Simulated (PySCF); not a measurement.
## MS2- across the sixth-period p block

Level: PBE0, basis family def2-TZVPD, scalar-relativistic core potentials from Rb on and no relativity for lighter atoms.

Each entry is the lowest minimum that a search over a few typed start shapes (and spin states, where more than one is plausible) found, or that minimum re-optimised at the stated level; isomers with ligand–ligand bonds, or fragments after loss of a ligand pair, can lie lower. Open shells are unrestricted; no spin–orbit coupling; PySCF with density fitting.

```csv
molecule,2S+1,point group,mean bond to the central atom (Å),distinct angles (°),lowest ω (cm⁻¹),polar-tensor charge of the central atom,gap (eV)
TlS₂⁻,1,D∞h,2.280,180,102,0.77,4.45
BiS₂⁻,1,C2v,2.373,112,133,0.78,3.10
AtS₂⁻,1,C2v,2.432,114,113,0.46,2.88
```

The bond lengthens at every step; the largest change, 0.093 Å, falls between TlS₂⁻ and BiS₂⁻ among the members listed.

The shape changes along the series: D∞h for TlS₂⁻; C2v for BiS₂⁻ and AtS₂⁻.

Spin–orbit coupling can matter for TlS₂⁻, BiS₂⁻, AtS₂⁻.

Left out of the table are members whose search was unfinished or whose lowest solution was spin-contaminated, unstable, very soft or bonded differently.

Run times: 3 timed runs behind this (inputs of 3 atoms) took 20 to 31 s of wall time each, on 4 threads (processor not recorded).
